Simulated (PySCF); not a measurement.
The same groups moved round the core (naphthalene chloro+silyl). Isolated molecules, 0 K electronic values unless said otherwise. Strings in code marks are SMILES.

The four lowest singlet excitations (Tamm–Dancoff). Calculation: PBE0-D4/def2-TZVP // PBE0-D4/def2-SVP in PySCF. Excitations are Tamm–Dancoff values on a coarser integration grid. The basis has no diffuse functions, so Rydberg states are missing or too high.

| state | energy (eV) | wavelength (nm) | oscillator strength |
|---|---|---|---|
| S1 | 4.37 | 283 | 0.167 |
| S2 | 4.44 | 279 | 0.011 |
| S3 | 5.41 | 229 | 0.010 |
| S4 | 5.91 | 210 | 0.001 |

Name which member gives these states.
A) `[SiH3]c1ccc2ccc(Cl)cc2c1`
B) `[SiH3]c1ccc2cc(Cl)ccc2c1`
C) `[SiH3]c1ccc(Cl)c2ccccc12`
D) `[SiH3]c1cc2ccccc2cc1Cl`

C, `[SiH3]c1ccc(Cl)c2ccccc12`
